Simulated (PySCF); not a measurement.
Geometry (Å), atoms numbered from 1 in this order:
```xyz
19

Mo   -0.136    0.068   -1.000
C     0.011    0.086    1.195
C     0.887   -0.847    1.968
N    -0.664    0.914    1.959
H     0.592   -1.885    1.752
H     1.925   -0.752    1.616
H     0.864   -0.690    3.062
H    -1.294    1.596    1.550
H    -0.585    0.913    2.976
C    -0.258    0.037   -3.022
O    -0.328    0.023   -4.168
C     1.902    0.062   -1.095
O     3.048    0.052   -1.128
C    -2.170    0.070   -0.849
O    -3.312    0.080   -0.750
C    -0.139    2.105   -1.027
O    -0.148    3.252   -1.040
C    -0.132   -1.973   -0.968
O    -0.126   -3.119   -0.946
```

PySCF 2.14.0 with density-fitted response routines calculation with NMR shieldings at PBE0/pcSseg-1 (def2-TZVP on Mo)/GIAO and geometry: PBE0-D3(BJ)/def2-SVP; gas phase, scalar relativity only through the core potential, fast rotation and ring inversion assumed for equivalent nuclei, a single conformation.

Shifts are taken against calculated references (same method and geometry level): ¹³C (σref 184.41), ¹H (σref 31.27) vs TMS; NH3 for ¹⁵N (σref 265.67); ¹⁷O (σref 334.56) against H2O.

| atoms | nucleus | count | δ (ppm) |
| --- | --- | --- | --- |
| H5/H6/H7 | ¹H | 3 | 2.76 |
| H8/H9 | ¹H | 2 | ? |
| C10 | ¹³C | 1 | 225.6 |
| C12/C14/C16/C18 | ¹³C | 4 | ? |
| C3 | ¹³C | 1 | 45.3 |
| N4 | ¹⁵N | 1 | 200.1 |
| O13/O15/O17/O19 | ¹⁷O | 4 | 419.2 |
| O11 | ¹⁷O | 1 | 443.8 |
| C2 | ¹³C | 1 | ? |

Complete the table.

Answers


- C2: 296.8 ppm, carbon bonded to C, Mo, N
- C12/C14/C16/C18: 219.8 ppm, carbon bonded to Mo, O
- H8/H9: 7.60 ppm, hydrogen on a nitrogen bonded to C

Mo is described by an effective core potential, so it has no shielding of its own here; spin–orbit effects on the atoms bonded to it, which can be large, are absent, and the values of these neighbours are rough. OH and NH positions are those of a molecule without intermolecular hydrogen bonds; in solution they move with solvent, concentration and temperature, and exchange usually removes their couplings. Shifts are as computed, not scaled to solution data. Of 1328 compounds with measured shifts, 309 miss one by over three times the rms of a fit or turn the order of signals round; such compounds aren't used in these exercises. Signals without a measured value on file couldn't be tested in this way. The averaged H atoms aren't alike in the static structure (σ from 28 to 30 ppm); the average presumes fast exchange among these sites. Unscaled 17O shifts of doubly bonded oxygen tend to come out too high, by tens of ppm or more. Experimental scales use liquid or dissolved standards, which lie at an offset from isolated NH3 (liquid NH3: subtract about 20 ppm) and H2O (liquid H2O: subtract about 36 ppm). Unscaled 15N shifts of sp2 nitrogen often come out too high even then, by a few to some tens of ppm.

Timing: the PBE0/pcSseg-1 Mo:def2-TZVP NMR shielding run behind this (19 atoms in its input) took 87 s of wall time on 2 threads of Intel Xeon Platinum 8375C, with a peak memory of 2.4 GiB. The host was shared with other jobs.
